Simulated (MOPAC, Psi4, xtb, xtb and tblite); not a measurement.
Two geometries of SMILES c1(sccc1OC)-c1ccc[se]1 (C9H8OSSe), relaxed at GFN2-xTB with one dihedral held; other torsions can differ between them too.

Structure A

```
20

C     -2.1084    -1.7153     1.3306
O     -1.0345    -1.1272     0.6381
C     -1.1986     0.1522     0.2039
C     -2.3026     1.0142     0.3977
C     -2.0673     2.2595    -0.0949
S     -0.5100     2.4123    -0.7986
C     -0.1695     0.7336    -0.5056
C      1.1204     0.1267    -0.6809
C      1.9471     0.2043    -1.7650
C      3.2221    -0.3786    -1.5896
C      3.4451    -0.8928    -0.3534
Se     1.9870    -0.6906     0.7761
H     -1.7793    -2.7193     1.5922
H     -3.0017    -1.7776     0.7005
H     -2.3458    -1.1615     2.2448
H     -3.2191     0.7359     0.8851
H     -2.7231     3.1066    -0.0819
H      1.6341     0.6591    -2.6902
H      3.9548    -0.4105    -2.3786
H      4.3438    -1.3752    -0.0130
```

Structure B

```
20

C      2.1378    -1.7380     1.2640
O      1.0160    -1.1041     0.6989
C      1.1551     0.1921     0.3083
C      2.2967     1.0200     0.3879
C      2.0598     2.2658    -0.1033
S      0.4506     2.4615    -0.6721
C      0.0592     0.8238    -0.2460
C     -1.2171     0.2293    -0.4459
C     -2.3410     0.7991    -0.9879
C     -3.4636    -0.0490    -1.0548
C     -3.2606    -1.3036    -0.5713
Se    -1.5312    -1.5542     0.0531
H      1.8189    -2.7509     1.5023
H      2.9707    -1.7754     0.5547
H      2.4591    -1.2319     2.1798
H      3.2465     0.7145     0.7873
H      2.7423     3.0891    -0.1657
H     -2.3512     1.8200    -1.3328
H     -4.4073     0.2781    -1.4591
H     -3.9903    -2.0919    -0.5354
```

Q: Which is lower in energy at the level PBE0-D3(BJ)/def2-SVP // GFN2-xTB (Psi4 1.11), and by how much?

A: B is lower, by 15.71 kJ/mol (dihedral S6–C7–C8–Se12: 120° in A, 180° in B).

E(B) − E(A) in kJ/mol at the other levels, on the same two geometries: GFN2-xTB (xtb and tblite) -30.83; PBE0/def2-SVP // GFN2-xTB (Psi4) -15.22; PBE/def2-SVP // GFN2-xTB (Psi4) -15.68; PBE-D3(BJ)/def2-SVP // GFN2-xTB (Psi4) -16.34; AM1, restricted, heats of formation // GFN2-xTB (MOPAC) -7.93; PM6, restricted, heats of formation // GFN2-xTB (MOPAC) -5.74; GFN1-xTB // GFN2-xTB (xtb) -23.31.
